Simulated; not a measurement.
BeMeNp (C6H14Be), 21 atoms. Hardware: 4 threads of Intel Xeon 6975P-C on a shared host.

Correlated methods freeze 6 core orbitals.

Problem. How many basis functions does each of these runs have, and roughly what does it cost? CCSD(T)/def2-SVP, charge 0 singlet, energy, from earlier orbitals; r2SCAN0-D4/def2-TZVP, charge 0 singlet, energy, from earlier orbitals; PBE0-D4/def2-SVP, charge 0 singlet, energy, from earlier orbitals; PBE-D4/def2-TZVP, charge 0 singlet, energy and forces, from earlier orbitals; PBE-D4/def2-SVP, charge 0 singlet, energy, from earlier orbitals; PBE-D4/def2-SVP, charge 0 singlet, relaxation, 7 steps; PBE0-D4/def2-TZVP, charge 0 singlet, energy, from earlier orbitals; CAM-B3LYP-D4/def2-TZVP, charge 0 singlet, energy, from earlier orbitals; MP2/def2-TZVP, charge 0 singlet, energy, from earlier orbitals; HF/def2-TZVP, charge 0 singlet, energy, from earlier orbitals; HF/STO-3G, charge 0 singlet, energy; r2SCAN-D4/def2-TZVP, charge 0 singlet, energy, from earlier orbitals.

Solution. Other jobs shared the machine, so times can vary by a factor of up to 3. A dash marks memory too small to be measured apart from the calling script's.

```tsv
run	functions	fitting or Cholesky vectors	wall time	peak host memory (GiB)
HF/STO-3G, charge 0 singlet, energy	49	683	0.15 s	–
PBE-D4/def2-SVP, charge 0 singlet, energy, from earlier orbitals	163	1894	1 s	–
PBE0-D4/def2-SVP, charge 0 singlet, energy, from earlier orbitals	163	1894	1.3 s	–
HF/def2-TZVP, charge 0 singlet, energy, from earlier orbitals	289	2174	1.6 s	0.9
PBE-D4/def2-TZVP, charge 0 singlet, energy and forces, from earlier orbitals	289	1837	2.2 s	–
r2SCAN-D4/def2-TZVP, charge 0 singlet, energy, from earlier orbitals	289	1837	2.9 s	–
PBE0-D4/def2-TZVP, charge 0 singlet, energy, from earlier orbitals	289	1837	3 s	0.89
MP2/def2-TZVP, charge 0 singlet, energy, from earlier orbitals	289	2043	3.1 s	0.95
CAM-B3LYP-D4/def2-TZVP, charge 0 singlet, energy, from earlier orbitals	289	1837	3.1 s	1.1
r2SCAN0-D4/def2-TZVP, charge 0 singlet, energy, from earlier orbitals	289	1837	3.6 s	0.93
PBE-D4/def2-SVP, charge 0 singlet, relaxation, 7 steps	163	1894	6.5 s	–
CCSD(T)/def2-SVP, charge 0 singlet, energy, from earlier orbitals	163	1744	14 s	2.1
```
